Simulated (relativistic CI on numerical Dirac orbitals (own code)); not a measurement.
## Inner-shell lines of Fr63+

These numbers are calculated, not measured: Dirac-Coulomb-Breit CI, orbitals from a KLI potential per configuration, a model potential for QED, valence Slater integrals scaled by 0.9 (own radial code, finite nucleus).

CI space (outside the closed core 1s2 2s2 3s2 3p6): 2p6 3d6, 2p5 3d7, 2p5 3d6 4s. Levels of other configurations are missing.

The table holds the strongest lines. The upper levels have an inner-shell vacancy. Auger decay, open to those above the ionisation limit, is not computed, and radiative decays to configurations outside the model are missing too. Absolute energies can be off by a few tenths of a per cent, and at this charge the scaling can make term splittings too narrow, so close lines can change order. LS names give the leading component, which can be well under half, for lower levels too. Brackets number the levels in order of energy.

| E (eV) | Upper | Lower | A (s⁻¹) | gA (s⁻¹) |
| --- | --- | --- | --- | --- |
| 12333.6 | 2p5 3d7 3G°_5 [55] | 2p6 3d6 3G_5 [8] | 1.84e+15 | 2.02e+16 |
| 12339.4 | 2p5 3d7 3H°_6 [59] | 2p6 3d6 3H_6 [7] | 2.63e+15 | 3.42e+16 |
| 12344.3 | 2p5 3d7 3D°_3 [56] | 2p6 3d6 5D_3 [5] | 2.71e+15 | 1.90e+16 |
| 12346.4 | 2p5 3d7 3F°_4 [42] | 2p6 3d6 3F_4 [1] | 4.08e+15 | 3.67e+16 |
| 12348.0 | 2p5 3d7 1G°_4 [74] | 2p6 3d6 1G_4 [12] | 2.10e+15 | 1.89e+16 |
| 12350.1 | 2p5 3d7 3F°_3 [104] | 2p6 3d6 1G_4 [31] | 3.02e+15 | 2.12e+16 |
| 12356.9 | 2p5 3d7 1H°_5 [94] | 2p6 3d6 1I_6 [21] | 4.04e+15 | 4.44e+16 |
| 12357.9 | 2p5 3d7 3D°_3 [101] | 2p6 3d6 3F_4 [27] | 3.74e+15 | 2.62e+16 |
| 12358.6 | 2p5 3d7 3G°_4 [93] | 2p6 3d6 3H_5 [20] | 3.53e+15 | 3.18e+16 |
| 12358.8 | 2p5 3d7 3D°_3 [44] | 2p6 3d6 3F_4 [1] | 4.46e+15 | 3.12e+16 |
| 12362.3 | 2p5 3d7 3F°_4 [70] | 2p6 3d6 3G_5 [8] | 3.96e+15 | 3.57e+16 |
| 12362.9 | 2p5 3d7 3G°_5 [69] | 2p6 3d6 3H_6 [7] | 3.91e+15 | 4.31e+16 |
| 12364.5 | 2p5 3d7 3G°_3 [65] | 2p6 3d6 5D_4 [4] | 4.11e+15 | 2.87e+16 |
| 12365.2 | 2p5 3d7 3G°_3 [95] | 2p6 3d6 3H_4 [18] | 2.50e+15 | 1.75e+16 |
| 15084.0 | 2p5 3d7 3F°_3 [218] | 2p6 3d6 1G_4 [12] | 2.56e+15 | 1.79e+16 |
| 15087.7 | 2p5 3d7 3G°_5 [212] | 2p6 3d6 3H_6 [7] | 2.58e+15 | 2.83e+16 |
| 15089.7 | 2p5 3d7 3I°_6 [322] | 2p6 3d6 1I_6 [21] | 1.67e+15 | 2.16e+16 |
| 15098.6 | 2p5 3d7 3H°_4 [323] | 2p6 3d6 3H_4 [18] | 1.89e+15 | 1.70e+16 |
| 15103.9 | 2p5 3d7 1G°_4 [370] | 2p6 3d6 1G_4 [31] | 3.30e+15 | 2.97e+16 |
| 15106.6 | 2p5 3d7 3G°_5 [327] | 2p6 3d6 1I_6 [21] | 2.36e+15 | 2.60e+16 |

The calculation behind this took 2 s of wall time on one thread (processor not recorded).
